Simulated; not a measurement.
input.yaml

```yaml
crystal:
  periodic: [false, false, false]
  atoms:
    - { symbol: B, position_ang: [0.0, 0.0, 0.0] }
    - { symbol: F, position_ang: [0.0, 0.0, 1.67] }
    - { symbol: Cl, position_ang: [1.6108, 0.0, -0.93] }
    - { symbol: Cl, position_ang: [-1.6108, 0.0, -0.93] }
    - { symbol: "N", position_ang: [0.0773, -1.7539, 0.5833] }
    - { symbol: H, position_ang: [-0.441, -2.5119, 0.0539] }
    - { symbol: H, position_ang: [0.64, -2.0009, 1.4471] }
    - { symbol: H, position_ang: [0.0473, -1.0728, 1.5337] }
basis:
  gaussian: { orbitals: def2-SVP }
hamiltonian:
  xc: r2scan
  dispersion: d4
relax:
  f_tol: 0.15
  max_steps: 25
  restrain:
    - { distance: [0, 4], at: 1.55, k: 30.0 }
    - { distance: [7, 1], at: 0.92, k: 30.0 }
    - { distance: [0, 1], at: 2.52, k: 30.0 }
    - { distance: [7, 4], at: 2.26, k: 30.0 }
output:
  orbitals: {}
```

Command:

```bash
$ dft run input.yaml --threads 2 --pin off --max-ram 3072MiB --backend cpu --events-out ev --progress --plain --runs-dir out
```

Hardware: 2 threads of Arm Neoverse V1, on a shared host.

**Question.** Roughly how long does this run take, and how much memory?

**Answer.** 62 s, with a peak of 0.17 GiB, for 12 ionic steps.
